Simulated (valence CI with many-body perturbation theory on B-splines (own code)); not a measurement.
The numbers below are computed, except where a source is named.
Energy levels of Pa LXXVII

Method: configuration interaction combined with many-body perturbation theory (CI+MBPT): five valence electrons over a frozen Dirac-Fock core [Ne], radial functions for each j: 11 s, 11 p, 10 d, 8 f, 5 g, 2 h, with the one-electron correlation potential Σ1, the two-electron term Σ2, the three-electron term Σ3, Breit, model QED; selected CI, second order for the rest, scaled by the run's own slope (own B-spline code, finite nucleus).

The last digits are not significant, and no measured levels were compared; by estimate large intervals hold to a few tenths of a per cent, small ones and those within an open d or f shell to about a per cent. Among the levels kept, up to 3300 cm⁻¹ of a level comes from second order outside the variational space, and about a tenth of that is noise between levels of different J, which matters for small intervals.

Levels 136 to 174 of 174, with energies above the lowest level, (3s^2 3p1/2^2 3p3/2) J=3/2. "Leading %" is the weight of the configuration and term that name the level; weights of strongly mixed levels are sums over their largest components and can fall short. In the jj column 3d3/2^4 stands for four electrons in 3d with j = 3/2.

| No. | Configuration | Term | J | E (eV) | Leading % | Second component | Leading jj | g |
| --- | --- | --- | --- | --- | --- | --- | --- | --- |
| 136 | 3s 3p2 3d2 | 6G | 7/2 | 2771.2 | 20 | 20 % 3s 3p2 3d2 4G | 3s 3p1/2 3p3/2 3d3/2^2 (92 %) | 1.037 |
| 137 | 3s 3p3 3d | 2D° | 3/2 | 2772.5 | 37 | 11 % 3s 3p3 3d 2P° | 3s 3p1/2 3p3/2^2 3d5/2 (87 %) | 1.092 |
| 138 | 3s 3p2 3d2 | 6F | 3/2 | 2775.8 | 14 | 14 % 3p4 3d 4D | 3s 3p1/2 3p3/2 3d3/2^2 (54 %) | 1.012 |
| 139 | 3p4 3d | 2F | 7/2 | 2779.6 | 23 | 21 % 3p4 3d 2G | 3p1/2^2 3p3/2^2 3d3/2 (69 %) | 1.077 |
| 140 | 3s 3p3 3d | 2D° | 3/2 | 2780.0 | 27 | 16 % 3s 3p3 3d 2P° | 3s 3p1/2 3p3/2^2 3d5/2 (75 %) | 1.202 |
| 141 | 3s 3p3 3d | 2D° | 5/2 | 2780.2 | 22 | 13 % 3s 3p3 3d 4D° | 3s 3p1/2 3p3/2^2 3d5/2 (77 %) | 1.109 |
| 142 | 3p4 3d | 4P | 1/2 | 2781.9 | 35 | 14 % 3p4 3d 2P | 3p1/2^2 3p3/2^2 3d3/2 (67 %) | 1.441 |
| 143 | 3s2 3p 3d2 | 4G° | 9/2 | 2786.9 | 47 | 19 % 3s 3p3 3d 2G° | 3s^2 3p3/2 3d3/2 3d5/2 (71 %) | 1.149 |
| 144 | 3p4 3d | 4D | 5/2 | 2787.1 | 23 | 16 % 3p4 3d 2F | 3p1/2^2 3p3/2^2 3d3/2 (68 %) | 1.081 |
| 145 | 3s 3p2 3d2 | 2G | 9/2 | 2788.7 | 26 | 17 % 3s 3p2 3d2 2H | 3s 3p1/2 3p3/2 3d3/2^2 (98 %) | 1.096 |
| 146 | 3s2 3p 3d2 | 2H° | 11/2 | 2791.7 | 70 | 28 % 3s2 3p 3d2 4G° | 3s^2 3p3/2 3d3/2 3d5/2 (96 %) | 1.124 |
| 147 | 3s2 3p 3d2 | 4F° | 7/2 | 2796.8 | 28 | 16 % 3s 3p3 3d 2F° | 3s^2 3p3/2 3d3/2 3d5/2 (68 %) | 1.203 |
| 148 | 3p4 3d | 2D | 3/2 | 2800.5 | 33 | 10 % 3p4 3d 4F | 3p1/2^2 3p3/2^2 3d3/2 (52 %) | 0.892 |
| 149 | 3s2 3p 3d2 | 2G° | 7/2 | 2803.9 | 39 | 19 % 3s2 3p 3d2 4D° | 3s^2 3p3/2 3d3/2 3d5/2 (93 %) | 1.087 |
| 150 | 3s2 3p 3d2 | 4D° | 5/2 | 2804.4 | 41 | 26 % 3s2 3p 3d2 4P° | 3s^2 3p3/2 3d3/2 3d5/2 (81 %) | 1.346 |
| 151 | 3s2 3p 3d2 | 2F° | 5/2 | 2805.8 | 19 | 18 % 3s2 3p 3d2 4P° | 3s^2 3p3/2 3d3/2 3d5/2 (78 %) | 1.118 |
| 152 | 3s2 3p 3d2 | 4D° | 3/2 | 2808.5 | 29 | 23 % 3s2 3p 3d2 2D° | 3s^2 3p3/2 3d3/2 3d5/2 (73 %) | 1.098 |
| 153 | 3s2 3p 3d2 | 2S° | 1/2 | 2815.9 | 24 | 18 % 3s2 3p 3d2 4P° | 3s^2 3p3/2 3d3/2 3d5/2 (64 %) | 1.556 |
| 154 | 3s 3p2 3d2 | 4F | 3/2 | 2819.4 | 21 | 12 % 3s 3p2 3d2 4P | 3s 3p1/2 3p3/2 3d3/2^2 (86 %) | 1.113 |
| 155 | 3s 3p2 3d2 | 4G | 5/2 | 2821.9 | 27 | 19 % 3s 3p2 3d2 2F | 3s 3p1/2 3p3/2 3d3/2^2 (97 %) | 0.954 |
| 156 | 3p4 3d | 2D | 3/2 | 2827.2 | 15 | 12 % 3s 3p2 3d2 4P | 3s 3p1/2 3p3/2 3d3/2^2 (61 %) | 1.268 |
| 157 | 3s2 3p 3d2 | 2G° | 7/2 | 2827.6 | 34 | 14 % 3s2 3p 3d2 2F° | 3s^2 3p3/2 3d3/2 3d5/2 (82 %) | 1.104 |
| 158 | 3s 3p2 3d2 | 2G | 7/2 | 2828.9 | 28 | 26 % 3s 3p2 3d2 4H | 3s 3p1/2 3p3/2 3d3/2^2 (96 %) | 0.938 |
| 159 | 3s 3p2 3d2 | 4G | 5/2 | 2831.4 | 20 | 13 % 3s 3p2 3d2 6D | 3s 3p1/2 3p3/2 3d3/2^2 (96 %) | 1.129 |
| 160 | 3s2 3p 3d2 | 2G° | 9/2 | 2832.6 | 65 | 16 % 3s2 3p 3d2 2H° | 3s^2 3p3/2 3d3/2 3d5/2 (88 %) | 1.075 |
| 161 | 3s 3p2 3d2 | 4D | 3/2 | 2833.1 | 25 | 17 % 3s 3p2 3d2 6D | 3s 3p1/2 3p3/2 3d3/2^2 (94 %) | 1.210 |
| 162 | 3s2 3p 3d2 | 4D° | 5/2 | 2835.5 | 29 | 21 % 3s2 3p 3d2 2D° | 3s^2 3p3/2 3d3/2 3d5/2 (74 %) | 1.181 |
| 163 | 3s2 3p 3d2 | 2D° | 3/2 | 2839.8 | 50 | 11 % 3s2 3p 3d2 4F° | 3s^2 3p3/2 3d3/2 3d5/2 (89 %) | 0.961 |
| 164 | 3s 3p2 3d2 | 4P | 1/2 | 2840.3 | 32 | 23 % 3s 3p2 3d2 6D | 3s 3p1/2 3p3/2 3d3/2^2 (84 %) | 1.930 |
| 165 | 3s 3p2 3d2 | 2D | 5/2 | 2842.6 | 24 | 18 % 3s 3p2 3d2 4P | 3s 3p1/2 3p3/2 3d3/2^2 (96 %) | 1.322 |
| 166 | 3s 3p2 3d2 | 4D | 7/2 | 2842.8 | 11 | 9 % 3s 3p2 3d2 4F | 3s 3p1/2 3p3/2 3d3/2^2 (77 %) | 1.173 |
| 167 | 3s2 3p 3d2 | 4S° | 3/2 | 2844.8 | 26 | 12 % 3s2 3p 3d2 2P° | 3s^2 3p3/2 3d3/2 3d5/2 (68 %) | 1.349 |
| 168 | 3s2 3p 3d2 | 2P° | 1/2 | 2850.0 | 71 | 18 % 3s2 3p 3d2 4D° | 3s^2 3p3/2 3d3/2 3d5/2 (93 %) | 0.636 |
| 169 | 3s2 3p 3d2 | 2F° | 5/2 | 2850.6 | 66 | 13 % 3s2 3p 3d2 2D° | 3s^2 3p3/2 3d3/2 3d5/2 (85 %) | 0.923 |
| 170 | 3s 3p2 3d2 | 2D | 3/2 | 2865.0 | 11 | 10 % 3s2 3d3 2D | 3s 3p1/2 3p3/2 3d3/2^2 (63 %) | 0.940 |
| 171 | 3s 3p2 3d2 | 2P | 1/2 | 2871.2 | 35 | 21 % 3s 3p2 3d2 4D | 3s 3p1/2 3p3/2 3d3/2^2 (97 %) | 1.122 |
| 172 | 3s 3p2 3d2 | 2F | 5/2 | 2888.5 | 30 | 20 % 3s 3p2 3d2 4G | 3s 3p1/2 3p3/2 3d3/2^2 (90 %) | 0.957 |
| 173 | 3s 3p2 3d2 | 2D | 3/2 | 2892.3 | 30 | 14 % 3s 3p2 3d2 4F | 3s 3p1/2 3p3/2 3d3/2^2 (86 %) | 0.916 |
| 174 | 3s 3p2 3d2 | 2P | 1/2 | 2897.2 | 32 | 23 % 3s 3p2 3d2 4D | 3s 3p1/2 3p3/2 3d3/2^2 (92 %) | 1.054 |

Where two levels of one J and parity lie close, their mixing, g and order are uncertain.

The run behind this needed 2.6 min (wall time) on one thread of Arm Neoverse V1. The host was shared with other jobs, which can slow a run.
